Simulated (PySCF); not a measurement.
Cost against size for one kind of job: GIAO PBE0/pcSseg-1 NMR shielding, non-relativistic, gas phase (PySCF); work: shieldings, ring-centre shieldings, charges and field gradients. Hardware: an Arm Neoverse N1 with one thread, shared host. Times come from a shared host and carry two figures at best.

```json
{"species (SMILES)": "C[C@@H]1[C@H](N)C[C@H]1F", "atoms": "17", "electrons": "56", "basis functions": "169", "SCF cycles": "12", "wall time": "?"}
{"species (SMILES)": "[NH2][Ge]1([PH2])[CH2]C=C[CH2]1", "atoms": "17", "electrons": "88", "basis functions": "200", "SCF cycles": "12", "wall time": "63 s"}
{"species (SMILES)": "C=C[Si]1(CC)CSC1", "atoms": "20", "electrons": "78", "basis functions": "210", "SCF cycles": "14", "wall time": "?"}
{"species (SMILES)": "CC1(C)BCC[Se]C1", "atoms": "21", "electrons": "88", "basis functions": "225", "SCF cycles": "12", "wall time": "1.8 min"}
{"species (SMILES)": "CC[C@@H]1CC[P@@](C)(=S)C1", "atoms": "24", "electrons": "88", "basis functions": "242", "SCF cycles": "14", "wall time": "?"}
```

Q: Estimate the withheld figures.

A: `C[C@@H]1[C@H](N)C[C@H]1F`: 36 s; `C=C[Si]1(CC)CSC1`: 76 s; `CC[C@@H]1CC[P@@](C)(=S)C1`: 1.7 min.
